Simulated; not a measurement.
`C[SiH](F)[SiH2]F` + H₂ → `C[SiH2][SiH2]F` + H–F  (hydrogenolysis of the Si–F bond)

Program: an electronic-structure code. Geometries: PBE0-D4/def2-TZVP. ΔE: electronic, gas phase. CCSD(T)/CBS is the MP2 limit (def2-TZVPP, def2-QZVPP) plus CCSD(T) − MP2 in def2-TZVPP, frozen cores. This one scheme is used for every species. Functionals use def2-TZVPP. Each species was taken in one conformer, which may not be the lowest.

```csv
level,ΔE (kJ/mol)
LDA (SPW92),100.0
BHLYP-D4,112.2
B2PLYP,110.3
r2SCAN,113.0
PBE0,98.2
CCSD(T)/def2-TZVPP,103.5
MP2/def2-QZVPP,110.1
HF/CBS(def2),111.6
```

(1) What does CCSD(T)/CBS give? (Estimate.)

Largest T1 diagnostic among the species: 0.012.

Answers

(1) Computed: +106.0 kJ/mol. The listed levels differ from it by -6.0, 6.2, 4.3, 7.0, -7.8, -2.5, 4.1, 5.6 kJ/mol.

At CCSD(T), def2-SVP lies −14.8 kJ/mol from the extrapolated value and def2-TZVPP −2.5 kJ/mol. From r2SCAN to r2SCAN0 (25 % exact exchange), in def2-TZVPP and without D4, ΔE moves by −4.6 kJ/mol. Leaving LDA and LC-ωPBE aside and taking each functional with its dispersion term where it has one, the values, not all of them listed here, spread over 14.5 kJ/mol, from HSE06-D4 to CAM-B3LYP-D4.

CCSD(T)/CBS has its own doubt, a few kJ/mol and more with outer-core shells, so smaller differences from it don't rank the levels.

Wall times of runs on species here (2 to 11 atoms): CCSD(T)/def2-QZVPP single point (2 runs), 0.15 to 0.75 s each on 2 threads; PBE0-D4/def2-TZVP vibrational analysis (4 runs), 0.15 s to 2.2 min each on 2 to 4 threads. They ran on AMD EPYC 7B13 or Arm Neoverse V1 (where recorded). Some hosts were shared, so the times are rough. The program was a development build.
